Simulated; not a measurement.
Ideal-gas functions of `F[SiH]([AlH2])S` at 600 K and 1 bar, from a frequency run at PBE0-D4/def2-TZVP.

Molar mass 110.16 g/mol, point group C1 (symmetry number 1), electronic degeneracy 1, moments of inertia 118.759, 196.664, 274.059 u Å². Harmonic wavenumbers (cm⁻¹, unscaled): 130, 142, 190, 287, 368, 397, 428, 492, 563, 609, 706, 741, 808, 890, 1927, 1945, 2201, 2697.

Use S(trans) = R[1.5 ln M + 2.5 ln T − 1.1517]; rotational temperatures θ = 24.2544 K / I; S(rot) = R[ln(√π/σ · √(T³/θAθBθC)) + 1.5]; for each mode x = 1.438777 ν̃/T, S = R[x/(eˣ − 1) − ln(1 − e⁻ˣ)] and H = RT x/(eˣ − 1); 1 cm⁻¹ = 0.0119627 kJ/mol; R = 8.31446 J/(mol·K).

Question: By hand: the entropy, in J/(mol·K).

Answer: Translation 182.0. Rotation: θ = 0.2042, 0.1233, 0.0885 K, giving 122.4. Vibration, mode by mode: 18.04, 17.31, 14.92, 11.58, 9.62, 9.03, 8.45, 7.41, 6.42, 5.87, 4.86, 4.55, 4.00, 3.43, 0.46, 0.45, 0.27, 0.10, in all 126.8. Electronic 0.0. Sum 431.2 J/(mol·K).

Question: By hand: H − E and G − E in kJ/mol, counted from the electronic energy.

Answer: Zero-point energy ½ × 15521 × 0.0119627 = 92.8; thermal vibration 39.4; translation, rotation and pV give 4 RT = 20.0. H − E = 152.2 kJ/mol, and G − E = 152.2 − 600 × 431.2/1000 = -106.5 kJ/mol.

Vibration gives 29 % of the entropy, 35.4 J/(mol·K) of it from the modes under 150 cm⁻¹: soft modes count most, and the harmonic formula is weakest for them. The sum counts one conformer and one mirror image; others add a mixing term.

Wall-clock times of runs on this molecule (8 atoms): PBE0-D4/def2-TZVP relaxation, 37 s; PBE0-D4/def2-TZVP vibrational analysis, 1.8 min. They ran on 2 threads of Arm Neoverse V2. The hosts were shared with other jobs. The program was a development build.
